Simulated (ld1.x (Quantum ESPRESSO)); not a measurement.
**Pseudopotential generation for Si (Z = 14): RRKJ, LDA (PZ), scalar-relativistic.**

silicon, norm-conserving RRKJ (Kleinman–Bylander form), made with ld1.x (Quantum ESPRESSO) 7.5 (LDA (PZ), scalar-relativistic). Core [Ne], reference 3s2 3p2. Waves: 3s (bound): rc 1.80 bohr; 3d channel at 0.15 Ry: rc 1.85 bohr; 3p (bound): rc 1.85 bohr. Local part: the p channel. Core correction: Bessel-smoothed model core inside 1.55 bohr.

All-electron outer shells of the reference configuration (LDA (PZ), scalar-relativistic, ld1.x):

```tsv
shell	level (eV)	outermost node (bohr)	outermost maximum (bohr)
2s	-138.73	0.15	0.45
2p	-95.60	–	0.39
3s	-10.88	0.72	1.77
3p	-4.17	0.72	2.14
```

**Question.** Does this generation succeed?

**Answer.** No. ld1.x (Quantum ESPRESSO) 7.5 stopped with "compute_phi: phi has nodes before r_c": the RRKJ expansion in Bessel functions gave a pseudo-wave with a node inside its radius. Before that it printed "This function has    1 nodes for 0 < r <    1.797".

Timing: the run behind this lasted 0.09 s of wall time on one thread (processor not recorded).
